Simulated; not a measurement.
Reactions of `BOCO`.

Computed with an electronic-structure code on PBE0-D4/def2-TZVP structures; ΔE is electronic, products minus reactants. CCSD(T)/CBS is the MP2 limit (def2-TZVPP, def2-QZVPP) plus CCSD(T) − MP2 in def2-TZVPP, frozen cores. This one scheme is used for every species, atoms too. Functionals use def2-TZVPP. Open shells (•) are unrestricted, without spin–orbit coupling. Spin–orbit coupling would lower the free atoms: a little for B, C, O. Bonds to Ge are less sure, by a few kJ/mol each and by 10 to 20 or more in all where they break to atoms, as the def2 sets lack core-valence functions. Scalar relativity is left out up to krypton. Each species was taken in one conformer, which may not be the lowest. Close contacts that the SMILES don't draw, and that count in the energies: O···B 1.68 Å in `BCO`.

```
                                         reaction  CCSD(T)/CBS(def2) (kJ/mol)
    `BOCO` + `C#C[SiH2]O` → `BO[SiH2]C#C` + `OCO`                           3
          `BOCO` + `O[SiH3]` → `BOCO[SiH3]` + H₂O                          -1
                      `BOCO` + BH₃ → `BCO` + `BO`                         -54
                     `BOCO` → `[CH2]O`• + `B[O]`•                           ?
        `BOCO` + `C[SiH2]O` → `C[SiH2]OCO` + `BO`                          -3
`BOCO` + `O[CH2][GeH3]` → `BO[CH2][GeH3]` + `OCO`                         -12
                   `BOCO` → B• + C• + 5 H• + 2 O•                           ?
                      `BOCO` + H–F → `BOCF` + H₂O                           ?
                                `BOCO` → `CB(O)O`                        -279
      `BOCO` + `CN[SiH3]` → `BN(C)[SiH3]` + `OCO`                         -10
```

(1) Fill in the missing values. (Best estimate.)

Largest T1 diagnostic: 0.040, for `B[O]`•, so its coupled-cluster energy is less sure.

## Answers

(1) The program gave: `BOCO` → `[CH2]O`• + `B[O]`•: +373.3 kJ/mol; `BOCO` → B• + C• + 5 H• + 2 O•: +3444.0 kJ/mol; `BOCO` + H–F → `BOCF` + H₂O: +3.9 kJ/mol.

Wall times of runs on species here (2 to 13 atoms): PBE0-D4/def2-TZVPP single point (21 runs), 0.15 to 5.5 s each; MP2/def2-QZVPP single point (13 runs), 3.6 to 41 s each; PBE0-D4/def2-TZVP relaxation (21 runs), 0.76 to 83 s each; PBE0-D4/def2-TZVP vibrational analysis (18 runs), 0.8 s to 3.8 min each. They ran on 2 to 4 threads of various AMD EPYC, Arm Neoverse and Intel Xeon processors (where recorded). Some hosts were shared with other jobs. The program was a development build.
